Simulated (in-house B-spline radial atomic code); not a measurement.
Radial electron density of the francium ion Fr⁸⁺, [Xe] 4f14 5d10 6s1. Level of theory: scalar-relativistic (X2C) LDA VWN5, spin-polarised, spherical fractional occupations, Fermi nucleus of rms radius 5.6951 fm; calculated with a B-spline radial code for spherical atoms.

One-electron X2C: radii and densities carry no picture-change correction, so inner-shell <1/r> comes out high (for 1s by about 2 % at Z = 33, 5 % at 54, 10 % at 75, 30 % at 118) and <r> low.

Columns: r (bohr), 4πr²n(r) (electrons per bohr), bar.

```
 0.00023    4.553 #
0.000285    6.025 ##
0.000353    7.919 ##
0.000437    10.35 ###
0.000542    13.48 ####
0.000672    17.47 #####
0.000833     22.5 ######
 0.00103     28.7 ########
 0.00128    36.51 ##########
 0.00158    45.66 ############
 0.00196    56.71 ###############
 0.00243    69.33 ##################
 0.00302    83.34 ######################
 0.00374    97.59 ##########################
 0.00463    111.1 #############################
 0.00574    122.2 ################################
 0.00711    129.1 ##################################
 0.00881    130.3 ##################################
  0.0109    125.5 #################################
  0.0135      117 ###############################
  0.0168    109.4 #############################
  0.0208    109.8 #############################
  0.0258    122.4 ################################
  0.0319    144.2 ######################################
  0.0396    163.9 ###########################################
   0.049    166.4 ############################################
  0.0607    149.9 ########################################
  0.0753    132.6 ###################################
  0.0933    137.1 ####################################
   0.116    156.1 #########################################
   0.143    153.4 #########################################
   0.178    118.7 ###############################
    0.22    94.02 #########################
   0.273    103.1 ###########################
   0.338    109.8 #############################
   0.419    83.61 ######################
   0.519    49.56 #############
   0.643    34.69 #########
   0.797    30.44 ########
   0.987     22.5 ######
    1.22     12.3 ###
    1.52    4.871 #
    1.88    1.501 
    2.33   0.3172 
    2.89  0.03874 
    3.58 0.002279 
    4.43 5.247e-05 
    5.49 3.552e-07
```

On this grid the curve has 4 maxima, near 0.00881, 0.049, 0.116, 0.338 bohr.

The 6s up radial function P(r) = rR(r), positive near the nucleus:

```json
{"r (bohr)": "0.00023", "P": "0.03265"}
{"r (bohr)": "0.000353", "P": "0.04301"}
{"r (bohr)": "0.000542", "P": "0.05601"}
{"r (bohr)": "0.000833", "P": "0.07209"}
{"r (bohr)": "0.00128", "P": "0.09125"}
{"r (bohr)": "0.00196", "P": "0.1124"}
{"r (bohr)": "0.00302", "P": "0.1331"}
{"r (bohr)": "0.00463", "P": "0.1464"}
{"r (bohr)": "0.00711", "P": "0.1405"}
{"r (bohr)": "0.0109", "P": "0.0986"}
{"r (bohr)": "0.0168", "P": "0.005205"}
{"r (bohr)": "0.0258", "P": "-0.122"}
{"r (bohr)": "0.0396", "P": "-0.1964"}
{"r (bohr)": "0.0607", "P": "-0.08016"}
{"r (bohr)": "0.0933", "P": "0.1995"}
{"r (bohr)": "0.143", "P": "0.2099"}
{"r (bohr)": "0.22", "P": "-0.2529"}
{"r (bohr)": "0.338", "P": "-0.247"}
{"r (bohr)": "0.519", "P": "0.468"}
{"r (bohr)": "0.797", "P": "0.2258"}
{"r (bohr)": "1.22", "P": "-0.8163"}
{"r (bohr)": "1.88", "P": "-0.8016"}
{"r (bohr)": "2.89", "P": "-0.1798"}
{"r (bohr)": "4.43", "P": "-0.007149"}
```

Timing: a run of the calculation behind this took 0.29 s of wall time on one thread (processor not recorded).
